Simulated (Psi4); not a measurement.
C₃H₁₂AsIn, charge +1, doublet, at a GFN2-xTB geometry (such geometries of metal compounds can be far from the true shape) (a state made from the parent by changing its charge; the spin is typed, not shown lowest) (core potentials on In); TPSS/def2-SVP in Psi4.

The Psi4 input:
```
memory 2 GB

molecule {
1 2
In   -0.01769784    0.36759363    0.89775129
C     2.18799080    1.16977293    0.70122461
H     2.76210586    0.42379118    1.23999753
H     2.22758861    2.15105131    1.16173724
H     2.39608785    1.18612194   -0.36408780
C    -0.98582131   -1.25084585    2.09430197
H    -1.95685272   -1.46855813    1.64932627
H    -1.10815503   -0.91613224    3.12349966
H    -0.34276915   -2.13023535    2.05762486
C    -0.68393802    2.39536661   -0.09689251
H    -0.51177652    3.17973777    0.63233389
H    -1.73740560    2.22377920   -0.29208272
H    -0.09121499    2.51145826   -0.99882864
As   -0.10355377   -1.05252541   -1.83875029
H     0.55474527   -2.35296501   -2.13200987
H     0.36386285   -0.46921095   -3.12825232
H    -1.38113689   -1.50334922   -2.45211569
}

set {
  basis def2-svp
  reference uks
}

energy('tpss')
print_variables()
```

Q: What does Psi4 print? Leave out banner, timings and long lists.

A: 
```
   => Loading Basis Set <=

    Name: DEF2-SVP
    Role: ORBITAL
    Keyword: BASIS

    !!!  WARNING: ECP capability is in beta. Please check occupations closely.  !!!

         ---------------------------------------------------------
                                   SCF
               by Justin Turney, Rob Parrish, Andy Simmonett
                          and Daniel G. A. Smith
                              UKS Reference
         ---------------------------------------------------------

  ==> Geometry <==

    Molecular point group: c1
    Full point group: C1

    Geometry (in Angstrom), charge = 1, multiplicity = 2:

       Center              X                  Y                   Z               Mass
    ------------   -----------------  -----------------  -----------------  -----------------
         IN          -0.007656993888     0.392769164121     0.904990536276   114.903878776000
         C            2.198031646112     1.194948464121     0.708463856276    12.000000000000
         H            2.772146706112     0.448966714121     1.247236776276     1.007825032230
         H            2.237629456112     2.176226844121     1.168976486276     1.007825032230
         H            2.406128696112     1.211297474121    -0.356848553724     1.007825032230
         C           -0.975780463888    -1.225670315879     2.101541216276    12.000000000000
         H           -1.946811873888    -1.443382595879     1.656565516276     1.007825032230
         H           -1.098114183888    -0.890956705879     3.130738906276     1.007825032230
         H           -0.332728303888    -2.105059815879     2.064864106276     1.007825032230
         C           -0.673897173888     2.420542144121    -0.089653263724    12.000000000000
         H           -0.501735673888     3.204913304121     0.639573136276     1.007825032230
         H           -1.727364753888     2.248954734121    -0.284843473724     1.007825032230
         H           -0.081174143888     2.536633794121    -0.991589393724     1.007825032230
         AS          -0.093512923888    -1.027349875879    -1.831511043724    74.921594570000
         H            0.564786116112    -2.327789475879    -2.124770623724     1.007825032230
         H            0.373903696112    -0.444035415879    -3.121013073724     1.007825032230
         H           -1.371096043888    -1.478173685879    -2.444876443724     1.007825032230

  Running in c1 symmetry.

  Rotational constants: A =      0.06475  B =      0.02701  C =      0.02375 [cm^-1]
  Rotational constants: A =   1941.08286  B =    809.59922  C =    711.92856 [MHz]
  Nuclear repulsion =  469.890620015243542

  Charge       = 1
  Multiplicity = 2
  Electrons    = 83
  Nalpha       = 42
  Nbeta        = 41

  ==> Algorithm <==

  SCF Algorithm Type is DF.
  DIIS enabled.
  MOM disabled.
  Fractional occupation disabled.
  Guess Type is SAD.
  Energy threshold   = 1.00e-06
  Density threshold  = 1.00e-06
  Integral threshold = 1.00e-12

  ==> Primary Basis <==

  Basis Set: DEF2-SVP
    Blend: DEF2-SVP
    Number of shells: 76
    Number of basis functions: 160
    Number of Cartesian functions: 168
    Spherical Harmonics?: true
    Max angular momentum: 2

  Core potential: DEF2-SVP
    Number of shells: 4
    Number of ECP primitives: 18
    Number of ECP core electrons: 28
    Max angular momentum: 3

  ==> DFT Potential <==

   => LibXC <=

    Version 7.1.2
    S. Lehtola, C. Steigemann, M. J. T. Oliveira, and M. A. L. Marques,  SoftwareX 7, 1–5 (2018) (10.1016/j.softx.2017.11.002)

   => Composite Functional: TPSS <=

    TPSS Meta-GGA XC Functional

    J. Tao, et al., Phys. Rev. Lett., 91, 146401, 2003

    Deriv               =              1
    GGA                 =           TRUE
    Meta                =           TRUE

    Exchange Hybrid     =          FALSE
    MP2 Hybrid          =          FALSE

   => Exchange Functionals <=

    1.0000   XC_MGGA_X_TPSS

   => Correlation Functionals <=

[...]

   -------------------------
    Irrep   Nso     Nmo
   -------------------------
     A        160     160
   -------------------------
    Total     160     160
   -------------------------

  ==> Iterations <==

                           Total Energy        Delta E     RMS |[F,P]|

   @DF-UKS iter SAD: -2542.55303327368210   -2.54255e+03   0.00000e+00
   @DF-UKS iter   1: -2545.00586250058495   -2.45283e+00   1.62794e-02 ADIIS/DIIS
   @DF-UKS iter   2: -2543.04521000978275    1.96065e+00   2.67791e-02 ADIIS/DIIS
   @DF-UKS iter   3: -2546.73533759285010   -3.69013e+00   1.86258e-03 ADIIS/DIIS
   @DF-UKS iter   4: -2546.72774688737991    7.59071e-03   1.73834e-03 ADIIS/DIIS
   @DF-UKS iter   5: -2546.76344599441063   -3.56991e-02   9.10710e-04 ADIIS/DIIS
   @DF-UKS iter   6: -2546.77902790713460   -1.55819e-02   1.54251e-04 ADIIS/DIIS
   @DF-UKS iter   7: -2546.77935503509207   -3.27128e-04   8.46338e-05 DIIS
   @DF-UKS iter   8: -2546.77946852361038   -1.13489e-04   3.16235e-05 DIIS
   @DF-UKS iter   9: -2546.77948463058965   -1.61070e-05   9.53589e-06 DIIS
   @DF-UKS iter  10: -2546.77948677179029   -2.14120e-06   3.76603e-06 DIIS
   @DF-UKS iter  11: -2546.77948714862987   -3.76840e-07   1.00542e-06 DIIS
   @DF-UKS iter  12: -2546.77948717112804   -2.24982e-08   4.86116e-07 DIIS
  Energy and wave function converged.

  ==> Post-Iterations <==

   Electrons on quadrature grid:
      Nalpha   =   41.9999870893 ; deviation = -1.291e-05
      Nbeta    =   40.9999877535 ; deviation = -1.225e-05
      Ntotal   =   82.9999748428 ; deviation = -2.516e-05

   @Spin Contamination Metric:   1.735525720E-02
   @S^2 Expected:                7.500000000E-01
   @S^2 Observed:                7.673552572E-01
   @S   Expected:                5.000000000E-01
   @S   Observed:                5.000000000E-01

    Orbital Energies [Eh]
    ---------------------

    Alpha Occupied:

[...]
    Alpha Virtual:

[...]
     160A     60.899296

    Beta Occupied:

[...]
    Beta Virtual:

[...]
    Final Occupation by Irrep:
              A
    DOCC [    41 ]
    SOCC [     1 ]
    NA   [    42 ]
    NB   [    41 ]

  @DF-UKS Final Energy: -2546.77948717112804

   => Energetics <=

    Nuclear Repulsion Energy =            469.8906200152435417
    One-Electron Energy =               -4531.8965897059106283
    Two-Electron Energy =                1635.2956651098302245
    DFT Exchange-Correlation Energy =    -120.0691825902913337
    Empirical Dispersion Energy =           0.0000000000000000
    VV10 Nonlocal Energy =                  0.0000000000000000
    Total Energy =                      -2546.7794871711280393

  UHF NO Occupations:
  HONO-2 :   40  A 1.9997295
  HONO-1 :   41  A 1.9923064
  HONO-0 :   42  A 1.0000000
  LUNO+0 :   43  A 0.0076936
  LUNO+1 :   44  A 0.0002705
  LUNO+2 :   45  A 0.0002384
  LUNO+3 :   46  A 0.0001976

Computation Completed

Properties will be evaluated at   0.000000,   0.000000,   0.000000 [a0]

Properties computed using the SCF density matrix

 Multipole Moments:

 ------------------------------------------------------------------------------------
     Multipole            Electronic (a.u.)      Nuclear  (a.u.)        Total (a.u.)
 ------------------------------------------------------------------------------------

 L = 1.  Multiply by 2.5417464519 to convert [e a0] to [Debye]
 Dipole X            :         -2.2642164            2.5302873            0.2660710
 Dipole Y            :         16.0474231          -15.4539469            0.5934762
 Dipole Z            :         46.4208394          -46.3529768            0.0678626
 Magnitude           :                                                    0.6539213

 ------------------------------------------------------------------------------------

  Variable Map:
  ----------------------------------------------------------------------------
[...]
  Array Variable Map:
  ----------------------------------------------------------------------------
[...]
[...]
```
